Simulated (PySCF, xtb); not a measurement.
Two structures of C2H3BZn

Structure a: a singlet given by its coordinates. Structure b: `BC#[C][ZnH]`, a singlet. Both are isolated molecules in the gas phase, relaxed with B3LYP-D3(BJ)/def2-SVP.

a (Å):

```csv
atom,x (Å),y (Å),z (Å)
C,-1.2100,1.1258,-1.5899
C,-0.7170,1.2776,-0.4825
B,-1.8750,0.9439,-2.9468
Zn,0.0191,0.6062,-4.3170
H,-2.2062,1.9170,-3.5845
H,-2.3297,-0.1357,-3.2486
H,-0.2871,1.4115,0.4927
```

Close contacts (Å): C1–C2 1.22, C1–B3 1.52, B3–Zn4 2.36, C2–H7 1.07, B3–H5 1.21, B3–H6 1.21.

b (Å):

```xyz
7

C    -1.4997    1.3427   -2.4025
C    -0.7207    0.5034   -1.9426
B    -2.4502    2.3636   -2.9632
Zn    0.4747   -0.7892   -1.2249
H    -2.4156    3.5052   -2.5746
H    -3.2548    2.0483   -3.8051
H     1.4363   -1.8300   -0.6465
```

Question: Estimate which is lower in electronic energy at CCSD(T)/def2-SVP + ΔMP2/def2-TZVPP, and by roughly how much.

Answer: CCSD(T)/def2-SVP + ΔMP2/def2-TZVPP gives E(b) − E(a) = +0.034 eV, slightly favouring structure a, which is too small a margin to settle the true order.

How the difference moves with the method:

| level | geometry | E(b) − E(a) (eV) | departure from the last row (eV) | job, with rough time for the two |
| --- | --- | --- | --- | --- |
| GFN2-xTB | GFN2-xTB | +0.598 | +0.564 | optimisation |
| HF/STO-3G | GFN2-xTB | +1.956 | +1.922 | single point, 2 s |
| r2SCAN-D4/def2-SVP | GFN2-xTB | −0.152 | −0.186 | single point, 21 s |
| B3LYP-D3(BJ)/def2-SVP | B3LYP-D3(BJ)/def2-SVP | +0.176 | +0.142 | optimisation, 89 s |
| HF/def2-SVP | B3LYP-D3(BJ)/def2-SVP | −0.376 | −0.411 | part of the CCSD(T) run |
| MP2/def2-SVP | B3LYP-D3(BJ)/def2-SVP | −0.182 | −0.216 | part of the CCSD(T) run |
| CCSD(T)/def2-SVP | B3LYP-D3(BJ)/def2-SVP | −0.030 | −0.065 | single point |
| CCSD(T)/def2-SVP + ΔMP2/def2-TZVPP | B3LYP-D3(BJ)/def2-SVP | +0.034 |  | single point, 79 s |

The largest departure from CCSD(T)/def2-SVP + ΔMP2/def2-TZVPP is that of HF/STO-3G, 1.922 eV. The last row adds to CCSD(T) the change of the MP2 difference between the two basis sets, here +0.065 eV.

With thermal terms from frequencies at re-optimised GFN2-xTB minima (ideal gas, soft modes damped towards free rotors, one conformer each, 298.15 K, 1 atm): the zero-point term adds −0.156 eV; ΔH is −0.091 and ΔG −0.108 eV.

The correlated steps freeze 8 core orbitals; the last core shell of Zn is correlated, in a basis made for valence electrons. Codes used: PySCF 2.14.0, xtb 6.7.1; the last row on 2 threads of Intel(R) Xeon(R) Platinum 8488C (Sapphire Rapids) on a shared host.
